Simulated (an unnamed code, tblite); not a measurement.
Removing an electron: InMe2Br (C2H6BrIn). The state is a singlet with charge 0. Geometry: r2SCAN-D4/def2-SVP. The unnamed code, gas phase; energy differences of separate SCF runs; the oxidised species was run as a doublet alone.

Cartesian coordinates in Å:
```
In -0.0392 0.2655 0.3683
C -1.4656 -1.3497 0.4104
H -0.9356 -2.3126 0.4648
H -2.0787 -1.3379 -0.5033
H -2.1117 -1.2371 1.2912
C 1.5223 0.9665 -0.9415
H 2.0277 1.8220 -0.4739
H 1.0881 1.2783 -1.9035
H 2.2499 0.1627 -1.1289
Br -0.2573 1.7423 2.4165
```

In the def2 sets In takes a core potential; there is no spin–orbit coupling. The xTB rows come from tblite.

```csv
level,−HOMO (eV),vertical IE (eV),−LUMO (eV),HOMO–LUMO gap (eV)
GFN1-xTB,10.54,13.36,6.00,4.54
GFN2-xTB,10.64,13.51,7.13,3.51
PBE-D4/def2-TZVP,6.16,8.92,2.01,4.15
r2SCAN-D4/def2-TZVP,6.44,9.06,1.77,4.67
PBE0-D4/def2-TZVP,7.35,9.24,1.30,6.06
```

Relaxing the oxidised species (r2SCAN-D4/def2-SVP) changes its energy by -0.22 eV at PBE-D4/def2-TZVP, so the adiabatic ionisation energy to this nearest minimum is 8.70 eV. At PBE0-D4/def2-TZVP it is 8.90 eV.   Raw xTB energy differences between charge states are shifted by several eV; the methods need an empirical correction for them.

Timing (inputs of 10 atoms) on Arm Neoverse V2, for example: r2SCAN-D4/def2-TZVP single point in the unnamed code (2 runs), 4.3 to 11 s each on 4 threads. Each time covers all that its run computed. The hosts were shared, and the unnamed code was a development build.
